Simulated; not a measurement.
# Molecular dynamics of H₂CO₂

input.yaml

```yaml
accuracy: low
crystal:
  lattice:
    - [7.463826, 0.0, 0.0]
    - [0.0, 7.463826, 0.0]
    - [0.0, 0.0, 7.463826]
  atoms:
    - { symbol: O, position: [0.44372107, 0.94915049, -0.01082268] }
    - { symbol: C, position: [0.61919773, 0.9331025, -0.01734702] }
    - { symbol: O, position: [0.70337613, 0.79190592, 0.00199227] }
    - { symbol: H, position: [0.38516114, 0.82612219, 0.00907025] }
    - { symbol: H, position: [0.68449111, 1.06378581, -0.0467585] }
    - { symbol: O, position: [0.84866693, 0.33405344, 0.70858025] }
    - { symbol: C, position: [0.85967812, 0.50952455, 0.69877986] }
    - { symbol: O, position: [0.99699722, 0.5989447, 0.68569481] }
    - { symbol: H, position: [0.96994636, 0.27298988, 0.70527702] }
    - { symbol: H, position: [0.72648578, 0.57337359, 0.70762138] }
    - { symbol: O, position: [0.32275079, 0.65758138, 0.56845237] }
    - { symbol: C, position: [0.37737314, 0.54886803, 0.43583979] }
    - { symbol: O, position: [0.2993516, 0.41341549, 0.38961481] }
    - { symbol: H, position: [0.20294487, 0.61516665, 0.61511213] }
    - { symbol: H, position: [0.50059845, 0.60062595, 0.37224922] }
    - { symbol: O, position: [0.404894, 0.03586105, 0.60267844] }
    - { symbol: C, position: [0.2887099, 0.1495199, 0.67274862] }
    - { symbol: O, position: [0.12880562, 0.12019137, 0.69560062] }
    - { symbol: H, position: [0.34756006, -0.08109278, 0.57688717] }
    - { symbol: H, position: [0.3560486, 0.27530955, 0.71158706] }
    - { symbol: O, position: [0.76313413, 0.78905542, 0.36204922] }
    - { symbol: C, position: [0.87894664, 0.92047636, 0.40461424] }
    - { symbol: O, position: [0.97787448, 0.99350394, 0.29791379] }
    - { symbol: H, position: [0.76494971, 0.77419288, 0.22894486] }
    - { symbol: H, position: [0.87193135, 0.95068855, 0.54983887] }
    - { symbol: O, position: [0.03611369, 0.49505423, 0.13484738] }
    - { symbol: C, position: [0.12136848, 0.63225476, 0.06041485] }
    - { symbol: O, position: [0.28553228, 0.64236633, 0.04818408] }
    - { symbol: H, position: [0.1256789, 0.41604302, 0.1937292] }
    - { symbol: H, position: [0.02653513, 0.73323924, 0.00975284] }
basis:
  ecutwfc: 420.0
kpoints:
  mp_grid: { grid: [1, 1, 1] }
hamiltonian:
  xc: pbe
  dispersion: d3bj
scf:
  occupations: { method: fermi_dirac, width: 0.02 }
  lower_state_search: "off"
md:
  timestep: 0.75
  n_steps: 200
  ensemble: nvt_langevin
  temperature: 300.0
  initial_velocities: maxwell_boltzmann
  seed: 946495
  friction: 0.02
```

Run as:

```bash
$ dft run input.yaml --threads 1 --pin off --max-ram 3072MiB --backend cpu --events-out ev --progress --plain --runs-dir out
```

It starts from a partly relaxed structure (largest force component 0.36 eV/Å).

Output, in part (step lines):

```
md step     0: t =     0.00 fs  T =   290.0 K  F+E_penalty+E_count = -8503.04982310 eV  E_kin = 1.124562 eV  (10 SCF iters)
md step     1: t =     0.75 fs  T =   278.7 K  F+E_penalty+E_count = -8503.01551609 eV  E_kin = 1.080617 eV  (9 SCF iters)
md step     2: t =     1.50 fs  T =   254.3 K  F+E_penalty+E_count = -8502.92617757 eV  E_kin = 0.986031 eV  (9 SCF iters)
md step     3: t =     2.25 fs  T =   227.9 K  F+E_penalty+E_count = -8502.82797399 eV  E_kin = 0.883848 eV  (9 SCF iters)
md step     4: t =     3.00 fs  T =   230.9 K  F+E_penalty+E_count = -8502.74798642 eV  E_kin = 0.895513 eV  (9 SCF iters)
md step     5: t =     3.75 fs  T =   216.0 K  F+E_penalty+E_count = -8502.67699695 eV  E_kin = 0.837521 eV  (7 SCF iters)
md step     6: t =     4.50 fs  T =   205.6 K  F+E_penalty+E_count = -8502.60127288 eV  E_kin = 0.797286 eV  (7 SCF iters)
md step     7: t =     5.25 fs  T =   175.0 K  F+E_penalty+E_count = -8502.52378970 eV  E_kin = 0.678595 eV  (7 SCF iters)
[... lines left out ...]
md step   200: t =   150.00 fs  T =   237.7 K  F+E_penalty+E_count = -8502.05393426 eV  E_kin = 0.921775 eV  (8 SCF iters)
```

The steps, from the saved trajectory:

```json
{"time (fs)": "0.0", "T (K)": "290", "potential energy less start (eV)": "0.000"}
{"time (fs)": "4.5", "T (K)": "206", "potential energy less start (eV)": "0.449"}
{"time (fs)": "9.0", "T (K)": "150", "potential energy less start (eV)": "0.542"}
{"time (fs)": "13.5", "T (K)": "217", "potential energy less start (eV)": "0.345"}
{"time (fs)": "18.0", "T (K)": "186", "potential energy less start (eV)": "0.589"}
{"time (fs)": "22.5", "T (K)": "174", "potential energy less start (eV)": "0.616"}
{"time (fs)": "27.0", "T (K)": "211", "potential energy less start (eV)": "0.504"}
{"time (fs)": "31.5", "T (K)": "193", "potential energy less start (eV)": "0.560"}
{"time (fs)": "36.0", "T (K)": "235", "potential energy less start (eV)": "0.523"}
{"time (fs)": "40.5", "T (K)": "203", "potential energy less start (eV)": "0.713"}
{"time (fs)": "45.0", "T (K)": "207", "potential energy less start (eV)": "0.751"}
{"time (fs)": "49.5", "T (K)": "293", "potential energy less start (eV)": "0.541"}
{"time (fs)": "54.0", "T (K)": "248", "potential energy less start (eV)": "0.877"}
{"time (fs)": "58.5", "T (K)": "241", "potential energy less start (eV)": "0.998"}
{"time (fs)": "63.0", "T (K)": "280", "potential energy less start (eV)": "0.924"}
{"time (fs)": "67.5", "T (K)": "258", "potential energy less start (eV)": "0.924"}
{"time (fs)": "72.0", "T (K)": "239", "potential energy less start (eV)": "1.045"}
{"time (fs)": "76.5", "T (K)": "239", "potential energy less start (eV)": "0.979"}
{"time (fs)": "81.0", "T (K)": "246", "potential energy less start (eV)": "0.952"}
{"time (fs)": "85.5", "T (K)": "231", "potential energy less start (eV)": "0.930"}
{"time (fs)": "90.0", "T (K)": "180", "potential energy less start (eV)": "1.117"}
{"time (fs)": "94.5", "T (K)": "247", "potential energy less start (eV)": "0.939"}
{"time (fs)": "99.0", "T (K)": "349", "potential energy less start (eV)": "0.731"}
{"time (fs)": "103.5", "T (K)": "287", "potential energy less start (eV)": "0.914"}
{"time (fs)": "108.0", "T (K)": "250", "potential energy less start (eV)": "1.068"}
{"time (fs)": "112.5", "T (K)": "289", "potential energy less start (eV)": "0.997"}
{"time (fs)": "117.0", "T (K)": "302", "potential energy less start (eV)": "0.886"}
{"time (fs)": "121.5", "T (K)": "273", "potential energy less start (eV)": "0.871"}
{"time (fs)": "126.0", "T (K)": "291", "potential energy less start (eV)": "0.824"}
{"time (fs)": "130.5", "T (K)": "303", "potential energy less start (eV)": "0.900"}
{"time (fs)": "135.0", "T (K)": "265", "potential energy less start (eV)": "1.031"}
{"time (fs)": "139.5", "T (K)": "181", "potential energy less start (eV)": "1.135"}
{"time (fs)": "144.0", "T (K)": "241", "potential energy less start (eV)": "0.953"}
{"time (fs)": "148.5", "T (K)": "255", "potential energy less start (eV)": "0.926"}
```

The run went to its last step. The mean temperature of the second half is 12 % below the set value. A run of 0.15 ps of so small a system gives no equilibrium averages. Limits of this set-up: coarse k mesh, low accuracy level.

Mean squared displacements from the first frame to the last, about the centre of mass: O 0.09 Å², C 0.08 Å², H 0.12 Å².

Last frame:

```xyz
30
Lattice="7.4638 0.0000 0.0000 0.0000 7.4638 0.0000 0.0000 0.0000 7.4638" Properties=species:S:1:pos:R:3
O 3.610 7.160 0.012
C 4.869 6.899 -0.167
O 5.445 5.894 0.214
H 2.941 6.414 0.273
H 5.374 7.799 -0.574
O 6.435 2.600 5.274
C 6.590 3.857 5.349
O 7.621 4.498 5.351
H 7.341 2.077 5.362
H 5.583 4.418 5.403
O 2.418 4.709 4.006
C 2.946 3.780 3.099
O 2.366 2.729 2.869
H 1.498 4.455 4.361
H 4.019 3.939 2.647
O 2.869 0.074 4.615
C 1.994 0.949 5.126
O 0.789 0.796 5.125
H 2.394 -0.685 4.190
H 2.512 1.839 5.579
O 5.613 5.799 2.877
C 6.376 6.847 3.069
O 7.215 7.286 2.284
H 5.681 5.437 1.979
H 6.205 7.240 4.082
O 0.203 3.975 0.936
C 0.776 5.026 0.379
O 1.963 5.254 0.410
H 0.941 3.368 1.341
H 0.020 5.694 -0.082
```

Time of the run: 15 min on 1 thread of Arm Neoverse N1, on a shared host, peak memory 0.44 GiB.
